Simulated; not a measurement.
Correlation energies of CH₄BFOSi, SMILES `F[SiH]1BCO1` by basis set

```
atom   x (Å)   y (Å)   z (Å)
  F1   1.481  -1.595  -1.243
 Si2   0.629  -0.254  -1.074
  B3  -1.067  -0.358   0.008
  C4  -0.177   0.453   1.018
  O5   1.070   0.607   0.279
  H6   0.840   0.500  -2.334
  H7  -2.195  -0.719   0.098
  H8  -0.587   1.438   1.282
  H9   0.005  -0.072   1.967
```

Charge 0, multiplicity 1. The structure was optimised at the PBE0-D4/def2-TZVP level. Frozen core, restricted reference, the Gaussian-basis code of the program. CBS rows extrapolate triple and quadruple zeta; past MP2 they add the triple-zeta difference.

```csv
basis,HF (Eh),MP2 corr.,CCSD corr.,(T),CCSD(T) total
def2-SVP,-527.86662,-0.66755,-0.70745,?,?
def2-TZVPP,-528.27573,-0.85427,?,-0.03232,?
def2-QZVPP,-528.29640,-0.92407,–,–,–
CBS(def2),?,-0.97578,?,as TZ,?
```

(1) Fill in the withheld values. (An estimate is asked.)

Results:

(1) Computed: def2-SVP (T): -0.01766; def2-SVP CCSD(T) total: -528.59173; def2-TZVPP CCSD corr.: -0.88588; def2-TZVPP CCSD(T) total: -529.19393; CBS(def2) HF (Eh): -528.29925; CBS(def2) CCSD corr.: -1.00739; CBS(def2) CCSD(T) total: -529.33896.

Wall times of runs on this molecule (9 atoms): PBE0-D4/def2-SVP single point, 0.7 s; CCSD(T)/def2-SVP single point, 3.1 s; PBE0-D4/def2-TZVP relaxation, 25 s; PBE0-D4/def2-TZVP vibrational analysis, 1.7 min. They ran on 2 threads of Intel Xeon 6975P-C. The hosts were shared with other jobs. The program was a development build.
